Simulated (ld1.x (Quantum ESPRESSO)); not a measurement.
# Configuration tests for curium (Cm) (TM)

Cm, norm-conserving Troullier–Martins (Kleinman–Bylander form), made with ld1.x (Quantum ESPRESSO) 7.5 (PBE, scalar-relativistic). Core [Xe] 4f14 5d10 6s2, reference 5f8 6p6 6d0 7s2 7p0. Waves: 7s (bound): rc 2.70 bohr; 6d (bound, empty): rc 4.10 bohr; 5f (bound): rc 0.95 bohr; 6p (bound): rc 2.40 bohr. Local part: the p channel. Core correction: Bessel-smoothed model core, default radius (core density twice the valence density).

Energies are relative to the spin-unpolarised reference configuration 5f8 6p6 6d0 7s2 7p0; without spin polarisation the order of configurations can differ from experiment. Not all tests gave a result: 2 of 7 tests not solved or not reliable. Left out of the table: 5f6 6p6 6d2 7s1 7p0 (solver errors, printed error -3.3 eV); 5f7 6p6 6d0 7s2 7p1 (solver errors, printed error -1730 eV).

```json
{"valence configuration": "5f7 6p6 6d1 7s1 7p0", "charge": "+1", "ΔE all-electron (eV)": "10.586", "error AE − PS (meV)": "-71"}
{"valence configuration": "5f7 6p6 6d1 7s0 7p0", "charge": "+2", "ΔE all-electron (eV)": "23.418", "error AE − PS (meV)": "+18"}
{"valence configuration": "5f6 6p6 6d0 7s0 7p0", "charge": "+4", "ΔE all-electron (eV)": "80.504", "error AE − PS (meV)": "+205"}
```

Question: What are ΔE and the potential's error for 5f7 6p6 6d1 7s2 7p0?

Answer: ΔE = 3.445 eV all-electron; the error (AE − PS) is -106 meV.

Question: What are ΔE and the potential's error for 5f7 6p6 6d0 7s0 7p0?

Answer: ΔE = 42.155 eV all-electron; the error (AE − PS) is +115 meV.

These tests converged, but a pseudo level misses the all-electron one widely, so the file describes the atom poorly there or has found another state: 5f7 6p6 6d0 7s0 7p0: empty 7p by 11.6 eV; 5f6 6p6 6d0 7s0 7p0: empty 7p by 17.1 eV.

Note: ghost state, extra bound levels that the all-electron valence spectrum of the same l lacks: s at -10.4 eV. A true bound ghost makes a file unfit for plane-wave use.

Timing: the calculation behind this took 3.2 s (wall time) on one thread (processor not recorded).
